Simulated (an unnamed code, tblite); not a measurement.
Removing an electron: (Me2Al-mu-NCS)2 (C6H12Al2N2S2). Total charge 0; singlet. Geometry: PBE-D4/def2-SVP. The unnamed code, gas phase; energy differences of separate SCF runs; the oxidised species was run as a doublet alone.

Cartesian coordinates in Å:
```
Al 0.911 -1.160 -0.155
C 2.802 -0.771 -0.503
C 0.084 -2.930 0.022
N 0.251 0.024 1.320
C 0.479 0.045 2.528
S 0.769 0.073 4.076
Al -0.910 1.162 0.149
C -2.792 0.737 0.505
C -0.115 2.947 -0.016
N -0.234 -0.009 -1.329
C -0.447 -0.019 -2.540
S -0.719 -0.031 -4.091
H 3.455 -1.195 0.291
H 3.134 -1.216 -1.465
H 3.002 0.319 -0.552
H 0.218 -3.532 -0.903
H 0.540 -3.509 0.853
H -1.005 -2.864 0.221
H -3.455 1.150 -0.286
H -2.971 -0.358 0.553
H -3.130 1.173 1.471
H -0.264 3.544 0.909
H 0.976 2.902 -0.211
H -0.579 3.518 -0.848
```

The xTB rows come from tblite. Single mean-field runs in def2-TZVP are fitted with def2-universal-jkfit.

```json
{"level": "GFN1-xTB", "−HOMO (eV)": "10.82", "vertical IE (eV)": "12.91", "−LUMO (eV)": "7.27", "HOMO–LUMO gap (eV)": "3.55"}
{"level": "GFN2-xTB", "−HOMO (eV)": "10.08", "vertical IE (eV)": "12.13", "−LUMO (eV)": "7.43", "HOMO–LUMO gap (eV)": "2.64"}
{"level": "PBE0-D4/def2-TZVP", "−HOMO (eV)": "7.40", "vertical IE (eV)": "8.74", "−LUMO (eV)": "1.74", "HOMO–LUMO gap (eV)": "5.65"}
```

Question: Estimate the rows for PBE-D4/def2-TZVP, B97M-V/def2-TZVP.

Answer: 
| level | −HOMO (eV) | vertical IE (eV) | −LUMO (eV) | HOMO–LUMO gap (eV) |
| --- | --- | --- | --- | --- |
| PBE-D4/def2-TZVP | 6.21 | 8.16 | 2.56 | 3.65 |
| B97M-V/def2-TZVP | 6.54 | 8.44 | 2.35 | 4.19 |

Relaxing the oxidised species (PBE-D4/def2-SVP) changes its energy by -0.10 eV at PBE-D4/def2-TZVP, so the adiabatic ionisation energy to this nearest minimum is 8.06 eV. At PBE0-D4/def2-TZVP it is 8.62 eV.   Raw xTB energy differences between charge states are shifted by several eV; the methods need an empirical correction for them.

Run times (inputs of 24 atoms), wall time on AMD EPYC 7R13: B97M-V/def2-TZVP single point in the unnamed code (2 runs), 11 to 12 s each on one NVIDIA H100 GPU, with 2 threads. The times give a sense of scale. The hosts and some GPUs were shared with other jobs. The unnamed code was a development build.
